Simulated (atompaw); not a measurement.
## Building the PAW (atompaw) potential for tellurium (Te) (PBEsol, non-relativistic).

* Element: Te
* Generator: atompaw 4.2.0.5
* Type: PAW
* Functional: PBEsol
* Relativity: non-relativistic
* Frozen core: [Ar] 3d10 4s2
* Valence charge: 22
* Reference configuration: 4p6 4d10 5s2 5p2.5 (charge +1.5)
* Partial waves: 5s (bound): rc 1.85 bohr; 5s channel at 0.4 Ry: rc 1.85 bohr; 4p (bound): rc 1.00 bohr; 5p (bound): rc 1.85 bohr; 4d (bound): rc 0.90 bohr; 4d channel at 0.85 Ry: rc 0.90 bohr
* Local potential: vpsmatchnc scheme with l = 3 at 0 Ry, radius 1.65 bohr
* Core correction: smooth core density matched at 1.50 bohr
* Augmentation charge: besselshape compensation charge, radius 1.45 bohr; PAW radius 1.85 bohr; waves and projectors: custom rrkj gramschmidtortho

All-electron outer shells of the reference configuration (PBEsol, non-relativistic, ld1.x):

```csv
shell,level (eV),outermost node (bohr),outermost maximum (bohr)
4s,-165.85,0.40,0.73
4p,-125.62,0.39,0.75
4d,-57.61,0.36,0.81
5s,-26.68,0.95,1.84
5p,-17.92,1.01,2.09
```

Calculated quality:

```
Cutoffs needed                                           : 140 Ry and 300 Ry (the cutoffs (Ry, on a coarse ladder) from which the occupation-weighted sum of valence levels, in a spherical-Bessel basis at the reference potential, stays within 10 and 1 mRy of its value at 400 Ry)
Ghost test                                               : ghost state, extra bound levels that the all-electron valence spectrum of the same l lacks: s at -1057.0 eV; a true bound ghost makes a file unfit for plane-wave use (spherical-Bessel basis up to 400 Ry, 20 bohr box)
Lowest eigenvalue of the overlap operator                : 0.19 (s channel)
Overlap eigenvalues printed by atompaw (projector basis) : 0.256, 0.33, 1.59, 1.91, 11.1, 122
Warning                                                  : the pseudo core plus compensation charge is negative at some radii, so no UPF file was written
Share of each valence orbital outside the PAW sphere     : 5s 60 %, 4p 0 %, 5p 75 %, 4d 3 %
```

Generation and tests took about 0.58 s on one core of a shared server CPU.
